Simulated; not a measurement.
Polarisability of the germanium ion Ge2+, [Ar] 3d10 4s2, at imaginary frequency. Method: scalar-relativistic Kohn-Sham, PBE, spin-unpolarised, spherical densities, finite nucleus; Fermi nuclear charge, rms radius 4.0742 fm; computed with a radial shooting solver on a logarithmic mesh with Libxc functionals. Response by self-consistent Sternheimer equations with the Hartree and adiabatic LDA kernel, the relativistic mass of each level held fixed and spin-orbit coupling left out.

w (hartree)  alpha1(iw) (bohr^3)  alpha2(iw) (bohr^5)
0.00266                    10.05                30.08
0.0143                     10.04                30.07
0.0360                     9.992                30.02
0.0697                     9.826                29.84
0.118                      9.428                29.39
0.186                      8.647                28.42
0.280                      7.383                26.56
0.413                      5.736                23.39
0.605                      4.038                18.74
0.892                      2.628                13.16
1.35                       1.623                7.911
2.12                      0.9570                4.035
3.59                      0.5149                1.728
6.94                      0.2207               0.5763
17.5                     0.05409               0.1120

Static values: alpha1 = 10.05 bohr^3 (1.490 angstrom^3; uncoupled 17.43), alpha2 = 30.08 bohr^5, alpha3 = 168.5 bohr^7. C6 = 38.98, C8 = 712.6, triple-dipole C9 = 275.5 atomic units. One-pole (London) frequency 4 C6 / (3 alpha1^2) = 0.514 hartree, against 1.075 for minus the highest occupied eigenvalue.

Run time: the calculation behind this needed 0.9 s of wall time on one thread (processor not recorded).
